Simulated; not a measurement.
Reactions of Cl2FH3Si2, SMILES `F[SiH](Cl)[SiH2]Cl`.

Program: an electronic-structure code. Geometries: PBE0-D4/def2-TZVP. ΔE: electronic, gas phase. CBS: MP2 limit from def2 TZ/QZ plus the TZ coupled-cluster correction, frozen cores. This one scheme is used for every species. DFT in def2-TZVPP. Each species was taken in one conformer, which may not be the lowest.

| reaction | PBE0-D4 (kJ/mol) | HF/CBS(def2) (kJ/mol) | CCSD(T)/CBS(def2) (kJ/mol) |
| --- | --- | --- | --- |
| `F[SiH](Cl)[SiH2]Cl` + `C[SiH](S)Cl` → `C[Si@@H](Cl)S[Si@@H](F)Cl` + `[SiH3]Cl` | -76 | -79 | -83 |
| `F[SiH](Cl)[SiH2]Cl` + H–F → `F[SiH](F)[SiH2]Cl` + HCl | -33 | -57 | -39 |
| `F[SiH](Cl)[SiH2]Cl` + `B[SiH](O)F` → `O[Si@H](Cl)[Si@H](F)Cl` + `B[SiH2]F` | 5 | 12 | 7 |
| `F[SiH](Cl)[SiH2]Cl` + `CN[SiH2]Cl` → `CN([SiH2]Cl)[SiH2]Cl` + `F[SiH2]Cl` | -63 | -83 | -80 |
| `F[SiH](Cl)[SiH2]Cl` + H₂O → `O[SiH](Cl)[SiH2]Cl` + H–F | 31 | 45 | 33 |
| `F[SiH](Cl)[SiH2]Cl` + `N[SiH3]` → `F[SiH](Cl)N[SiH3]` + `[SiH3]Cl` | -83 | -112 | -98 |
| `F[SiH](Cl)[SiH2]Cl` + H₂O → `O[SiH2][SiH](F)Cl` + HCl | 15 | 4 | 12 |
| `F[SiH](Cl)[SiH2]Cl` → `F[SiH](Cl)Cl` + `[SiH2]` | 236 | 195 | 216 |
| `F[SiH](Cl)[SiH2]Cl` + `FCN[SiH3]` → `F[SiH](F)Cl` + `[SiH3]NC[SiH2]Cl` | -185 | -209 | -208 |
| `F[SiH](Cl)[SiH2]Cl` → `F[SiH2][SiH](Cl)Cl` | 8 | 9 | 8 |

Largest T1 diagnostic: 0.014, for `[SiH2]`.

Wall times of runs on species here (2 to 13 atoms): PBE0-D4/def2-TZVPP single point (24 runs), 0.15 to 5.5 s each on 2 to 4 threads, plus one NVIDIA H100 GPU for 2 of the runs; PBE0-D4/def2-TZVP vibrational analysis (20 runs), 0.8 s to 4.1 min each on 2 to 4 threads. They ran on various AMD EPYC, Arm Neoverse and Intel Xeon processors (where recorded). Some hosts and some GPUs were shared with other jobs. The program was a development build.
